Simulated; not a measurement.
Rf V, 100 electrons, occupied as [Rn] 5f14. All-electron calculation, Dirac Kohn-Sham, OLYP, spin-unpolarised, spherical densities, point nucleus. Program: a radial shooting solver on a logarithmic mesh with Libxc functionals.

Normalised radial functions P(r) = r R(r) (large component), r in bohr:

r,5d3/2
0.002269,0.0009
0.0031,0.0019
0.004201,0.0036
0.00574,0.0074
0.007779,0.0147
0.01063,0.0298
0.01452,0.0592
0.01968,0.1120
0.02688,0.2039
0.03643,0.3371
0.04977,0.4974
0.06799,0.5971
0.09215,0.4881
0.1259,0.0471
0.1706,-0.5567
0.2331,-0.8239
0.3184,-0.2566
0.4316,0.7957
0.5896,1.4249
0.7991,1.1722
1.092,0.5551
1.491,0.1531
2.021,0.0237
2.761,0.0016
3.742,0.0000
5.112,0.0000
6.984,0.0000

5d3/2: eigenvalue -218.85 eV, 2 radial nodes at r = 0.129, 0.344 bohr, <r> = 0.673 bohr, 90 % of the charge inside 0.975 bohr.

Run time: the run behind this took 0.25 s of wall time on one thread (processor not recorded).
